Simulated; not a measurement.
A set of 12 reactions (group exchange), with CCSD(T)/CBS values in kJ/mol:

| reaction | ΔE |
| --- | --- |
| `N[Si](N)(O)[SiH3]` + SiH₄ → `N[Si](O)([SiH3])[SiH3]` + NH₃ | 78.9 |
| `[CH3][Al]1[SiH2][SiH2]1` + `[AlH2][Cl]` → `[Cl][AlH][Al]1[SiH2][SiH2]1` + CH₄ | -30.9 |
| `FB(Cl)[SeH]` + SiH₄ → `[SiH3]B(Cl)[SeH]` + H–F | 129.2 |
| `BC1=C(C)S1` + `CC(N)F` → `BCC(N)F` + `CC1=CS1` | 71.9 |
| `C[SiH](N)[SeH]` + `C=C(C)O` → `C/C(O)=C\[SeH]` + `C[SiH2]N` | 125.8 |
| `C[O][Ge]([F])([Cl])[SeH]` + `N=C=C(O)F` → `N=C=C(F)[SeH]` + `C[O][Ge]([OH])([F])[Cl]` | -15.2 |
| `C[SiH2][Se]C=O` + `OCF` → `C[SiH2]C(O)F` + `O=C[SeH]` | 92.5 |
| `O=C[SiH2][SiH3]` + `OCF` → `OC(F)[SiH2][SiH3]` + `C=O` | 12.4 |
| `C#C[SiH2][Te]C` + `O[SiH3]` → `C[Te][SiH2]O` + `C#C[SiH3]` | 1.4 |
| `[CH3][AlH][Te][SiH3]` + `F[CH2][AlH2]` → `F[CH]([AlH2])[SiH3]` + `[CH3][AlH][TeH]` | 72.1 |
| `N=C[CH2][SnH3]` + `FCC(F)Cl` → `FC[CH](F)[SnH3]` + `N=CCCl` | 35.1 |
| `C[SiH](N)[SeH]` + `C=C[SiH3]` → `C=C([SiH3])[SeH]` + `C[SiH2]N` | 107.3 |

Calculated with an electronic-structure code (gas phase, PBE0-D4/def2-TZVP geometries, no zero-point term in ΔE). CBS: MP2 limit from def2 TZ/QZ plus the TZ coupled-cluster correction, frozen cores. This one scheme is used for every species. DFT in def2-TZVPP. B3LYP here is the variant with VWN-RPA as its local correlation; programs differ in this. Elements past krypton have def2 core potentials. For Ge, Se, Sn, Te outer-core shells are correlated without core-valence functions, which leaves a few kJ/mol of doubt a bond. Scalar relativity is left out up to krypton. One conformer a species, not always the lowest.

**Question.** Give the mean, mean absolute and largest difference (level minus CCSD(T)/CBS, kJ/mol) for: PBE-D4, r2SCAN-D4, ωB97X-V, ωB97M-V, B2PLYP, PBE, r2SCAN, B3LYP, SCS-MP2/def2-TZVPP, HF/def2-QZVPP, MP2/def2-QZVPP, SCS-MP2/def2-QZVPP, MP2/CBS(def2), CCSD/CBS(def2). (Estimate.)

**Answer.** The calculation gave: 
```json
{"level": "PBE-D4", "mean": "-1.0", "mean absolute": "8.4", "largest": "27.9"}
{"level": "r2SCAN-D4", "mean": "2.9", "mean absolute": "5.7", "largest": "26.0"}
{"level": "ωB97X-V", "mean": "-0.5", "mean absolute": "4.4", "largest": "14.4"}
{"level": "ωB97M-V", "mean": "1.8", "mean absolute": "5.3", "largest": "16.9"}
{"level": "B2PLYP", "mean": "2.1", "mean absolute": "4.9", "largest": "17.7"}
{"level": "PBE", "mean": "-0.6", "mean absolute": "8.7", "largest": "27.5"}
{"level": "r2SCAN", "mean": "3.0", "mean absolute": "5.8", "largest": "25.9"}
{"level": "B3LYP", "mean": "2.1", "mean absolute": "6.8", "largest": "22.2"}
{"level": "SCS-MP2/def2-TZVPP", "mean": "0.7", "mean absolute": "5.2", "largest": "13.6"}
{"level": "HF/def2-QZVPP", "mean": "5.8", "mean absolute": "8.4", "largest": "40.2"}
{"level": "MP2/def2-QZVPP", "mean": "2.4", "mean absolute": "4.6", "largest": "-9.5"}
{"level": "SCS-MP2/def2-QZVPP", "mean": "1.1", "mean absolute": "4.7", "largest": "-9.7"}
{"level": "MP2/CBS(def2)", "mean": "2.8", "mean absolute": "4.3", "largest": "9.5"}
{"level": "CCSD/CBS(def2)", "mean": "0.4", "mean absolute": "2.0", "largest": "-7.2"}
```

The largest T1 diagnostic in the set is 0.018, for `BC1=C(C)S1` (customary mark 0.02).

CCSD(T)/CBS is a level of theory with its own doubt, and the functionals carry their triple-zeta basis error, so these figures describe this set and don't rank the functionals.

Wall times of runs on species here (2 to 14 atoms): PBE-D4/def2-TZVPP single point (44 runs), 0.2 to 6 s each on 2 to 4 threads, plus one NVIDIA H100 GPU for 3 of the runs; r2SCAN-D4/def2-TZVPP single point (44 runs), 0.5 to 9.5 s each on 2 to 4 threads, plus one NVIDIA H100 GPU for 3 of the runs; CCSD(T)/def2-QZVPP single point (7 runs), 0.75 to 12 s each on 2 to 4 threads, plus one NVIDIA H100 GPU for one of the runs; wB97M-V/def2-TZVPP single point (44 runs), 0.55 to 27 s each on 2 to 4 threads, plus one NVIDIA H100 GPU for 3 of the runs; PBE0-D4/def2-TZVP relaxation (44 runs), 0.76 s to 2.3 min each on 2 to 4 threads, plus one NVIDIA H100 GPU for 4 of the runs; PBE0-D4/def2-TZVP vibrational analysis (26 runs), 1.2 s to 3.8 min each on 2 to 4 threads. They ran on various AMD EPYC, Arm Neoverse and Intel Xeon processors (where recorded). Some hosts and some GPUs were shared, so the times are rough. The program was a development build.
